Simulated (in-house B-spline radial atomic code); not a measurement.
Ionisation energies along the 13-electron series, configuration 1s2 2s2 2p6 3s2 3p1/2(1), as differences of self-consistent energies. Dirac energy differences include first-order Breit, QED and recoil terms. NIST's values go from ground level to ground level; the uncertainty of those that are theory runs from under 0.1 % in few-electron ions to several per cent in heavy many-electron ones. Computed with a radial B-spline atomic code at the basis-set limit: Dirac-Hartree-Fock, jj configuration that fills j = l - 1/2 first, finite nuclei.

| ion | configuration after | ionisation energy (eV) | IE/(q+1)² (eV) | -ε less Coulomb ΔSCF (eV) | Breit and QED recoil part (eV) | tabulated value (eV) | computed minus tabulated (eV) |
| --- | --- | --- | --- | --- | --- | --- | --- |
| At72+ | [Ne] 3s2 | 9497.2 | 1.7822 | 0.4942 | -18.095 | 9500 | -3 |
| Rn73+ | [Ne] 3s2 | 9780.6 | 1.7861 | 0.50008 | -18.976 | 9780 | 1 |
| Fr74+ | [Ne] 3s2 | ? | ? | ? | ? | ? | ? |
| Ra75+ | [Ne] 3s2 | 10364.4 | 1.7944 | 0.5124 | -20.853 | 10360 | 4 |
| Ac76+ | [Ne] 3s2 | 10665.1 | 1.7988 | 0.51887 | -21.851 | 10660 | 5 |
| Th77+ | [Ne] 3s2 | 10971.7 | 1.8034 | 0.52555 | -22.89 | 10970 | 2 |
| Pa78+ | [Ne] 3s2 | 11284.6 | 1.8081 | 0.53246 | -23.973 | 11290 | -5 |
| U79+ | [Ne] 3s2 | 11603.6 | 1.8131 | 0.53961 | -25.101 | 11600 | 4 |
| Np80+ | [Ne] 3s2 | 11929.2 | 1.8182 | 0.547 | -26.277 | 11930 | -1 |
| Pu81+ | [Ne] 3s2 | 12261.3 | 1.8235 | 0.55466 | -27.502 | 12260 | 1 |
| Am82+ | [Ne] 3s2 | 12600.1 | 1.829 | 0.5626 | -28.779 | 12600 | 0 |
| Cm83+ | [Ne] 3s2 | 12945.9 | 1.8347 | 0.57083 | -30.111 | 12950 | -4 |
| Bk84+ | [Ne] 3s2 | 13298.7 | 1.8407 | 0.57936 | -31.499 | 13300 | -1 |
| Cf85+ | [Ne] 3s2 | ? | ? | ? | ? | ? | ? |
| Es86+ | [Ne] 3s2 | 14026.4 | 1.8531 | 0.59743 | -34.455 | 14030 | -4 |
| Fm87+ | [Ne] 3s2 | ? | ? | ? | ? | ? | ? |
| Md88+ | [Ne] 3s2 | 14784.8 | 1.8665 | 0.61695 | -37.669 | 14800 | -15 |
| No89+ | [Ne] 3s2 | 15176.2 | 1.8736 | 0.62732 | -39.38 | 15200 | -24 |
| Lr90+ | [Ne] 3s2 | 15575.8 | 1.8809 | 0.63811 | -41.165 | 15600 | -24 |
| Rf91+ | [Ne] 3s2 | 15984.2 | 1.8885 | 0.64937 | -43.028 | 16000 | -16 |
| Db92+ | [Ne] 3s2 | 16401.5 | 1.8963 | 0.66111 | -44.972 | 16400 | 2 |

(1) Fill in the row of Fr74+.

(2) Fill in the row of Cf85+.

(3) Fill in the row of Fm87+.

## Answers

(1) ionisation energy (eV): 10069.6; IE/(q+1)² (eV): 1.7902; -ε less Coulomb ΔSCF (eV): 0.50614; Breit and QED recoil part (eV): -19.896; tabulated value (eV): 10070; computed minus tabulated (eV): 0.

(2) ionisation energy (eV): 13658.8; IE/(q+1)² (eV): 1.8468; -ε less Coulomb ΔSCF (eV): 0.58822; Breit and QED recoil part (eV): -32.946; tabulated value (eV): 13660; computed minus tabulated (eV): -1.

(3) ionisation energy (eV): 14401.7; IE/(q+1)² (eV): 1.8597; -ε less Coulomb ΔSCF (eV): 0.607; Breit and QED recoil part (eV): -36.028; tabulated value (eV): 14400; computed minus tabulated (eV): 2.

Time and hardware: 42 timed runs behind this took 0.14 to 0.62 s of wall time each (median 0.29 s), on one thread (processor not recorded).
